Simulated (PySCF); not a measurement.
Input for PySCF:
```python
from pyscf import gto, scf, dft

mol = gto.M(
    atom='''
C    -1.22003785   -0.15018634    0.22165959
C     0.18174770    0.29955908    0.36369331
O     1.07789729   -0.19148884   -0.56006942
H    -1.71996174   -0.14101452    1.18910887
H    -1.79804751    0.49294177   -0.45494149
H    -1.23390671   -1.15812005   -0.18589083
H     0.41541138    1.23769409    0.84206121
H     1.94306715    0.20417300   -0.42189986
''',
    basis='sto-3g',
    spin=1,
    verbose=4,
)

mf = dft.UKS(mol)
mf.xc = 'mn15'
mf.kernel()
```

Problem. What does this run give for the Mulliken (on the basis functions themselves) charges in atom order, <S^2>, number of basis functions, HOMO energy, dipole moment, nuclear repulsion energy?

Solution. 
```yaml
Mulliken (on the basis functions themselves) charges in atom order: C1 -0.23, C2 -0.01, O3 -0.25, H4 0.07, H5 0.07, H6 0.08, H7 0.04, H8 0.22
"<S^2>": 0.753
number_of_basis_functions: 20
HOMO energy: -2.34 eV
dipole_moment: 1.31 D
nuclear_repulsion_energy: 74.9120 Eh
```

These values belong to the state on which the SCF converged, which isn't shown to be the lowest.
